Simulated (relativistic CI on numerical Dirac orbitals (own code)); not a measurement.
Inner-shell lines of Gd LII

Computed by Dirac-Coulomb-Breit CI, KLI orbitals optimised for each configuration, model QED (radiative potential, 1s self-energy scaled to tabulated hydrogen-like ionisation energies), unscaled Slater integrals (own radial code, finite nucleus).

Configuration list (outside the closed core 1s2 2p6): 2s2.3s2.3p, 2s.3s2.3p2, 2s.3s2.3p.4p, 2s.3s.3p3, 2s.3s.3p2.4p, 2s2.3s.3p2. Levels of other configurations are missing.

The table holds the strongest lines. The upper levels have an inner-shell vacancy. Auger decay, open to those above the ionisation limit, is not computed, and radiative decays to configurations outside the model are missing too. Absolute energies can be off by a few tenths of a per cent, so close lines can change order. LS names give the leading component, which can be well under half, for lower levels too. Brackets number the levels in order of energy.

```csv
λ (Å),Upper,Lower,A (s⁻¹),gA (s⁻¹)
1.71801,2s.3s.3p3 4P°_5/2 [16],2s2.3s.3p2 2D_5/2 [5],1.01e+14,6.07e+14
1.71495,2s.3s.3p3 4D°_7/2 [25],2s2.3s.3p2 4P_5/2 [8],1.64e+14,1.31e+15
1.71408,2s.3s2.3p2 2D_5/2 [14],2s2.3s2.3p 2P°_3/2 [3],1.77e+14,1.06e+15
1.71377,2s.3s.3p3 4S°_3/2 [17],2s2.3s.3p2 2D_5/2 [5],1.90e+14,7.60e+14
1.71375,2s.3s.3p3 4P°_5/2 [16],2s2.3s.3p2 4P_3/2 [4],1.30e+14,7.79e+14
1.71307,2s.3s.3p3 2D°_5/2 [32],2s2.3s.3p2 2P_3/2 [10],1.58e+14,9.50e+14
1.67473,2s.3s.3p3 6S°_5/2 [23],2s2.3s.3p2 4P_3/2 [4],9.44e+13,5.66e+14
1.67426,2s.3s.3p3 4D°_7/2 [25],2s2.3s.3p2 2D_5/2 [5],9.65e+13,7.72e+14
1.67303,2s.3s.3p3 4S°_3/2 [17],2s2.3s.3p2 4P_1/2 [2],2.90e+14,1.16e+15
1.67217,2s.3s2.3p2 2P_1/2 [13],2s2.3s2.3p 2P°_1/2 [1],3.04e+14,6.07e+14
1.67135,2s.3s.3p3 2D°_3/2 [30],2s2.3s.3p2 2D_3/2 [6],2.72e+14,1.09e+15
1.67091,2s.3s.3p3 2P°_1/2 [36],2s2.3s.3p2 2P_3/2 [10],4.20e+14,8.39e+14
1.67063,2s.3s.3p3 4S°_3/2 [24],2s2.3s.3p2 4P_3/2 [4],3.47e+14,1.39e+15
1.67048,2s.3s.3p3 2D°_5/2 [26],2s2.3s.3p2 2D_5/2 [5],3.45e+14,2.07e+15
1.67048,2s.3s2.3p2 2D_3/2 [15],2s2.3s2.3p 2P°_1/2 [1],2.85e+14,1.14e+15
1.67048,2s.3s2.3p2 2P_3/2 [21],2s2.3s2.3p 2P°_3/2 [3],4.34e+14,1.73e+15
1.66999,2s.3s.3p3 4P°_5/2 [34],2s2.3s.3p2 4P_5/2 [8],2.31e+14,1.38e+15
1.66653,2s.3s.3p3 2P°_3/2 [35],2s2.3s.3p2 4P_5/2 [8],3.00e+14,1.20e+15
1.30914,2s.3s.3p2.4p 4D°_7/2 [86],2s2.3s.3p2 2D_5/2 [5],7.37e+13,5.89e+14
1.30695,2s.3s2.3p.4p 2D_5/2 [59],2s2.3s2.3p 2P°_3/2 [3],1.25e+14,7.49e+14
```

Time and hardware: the calculation behind this took 0.26 s on one thread (processor not recorded).
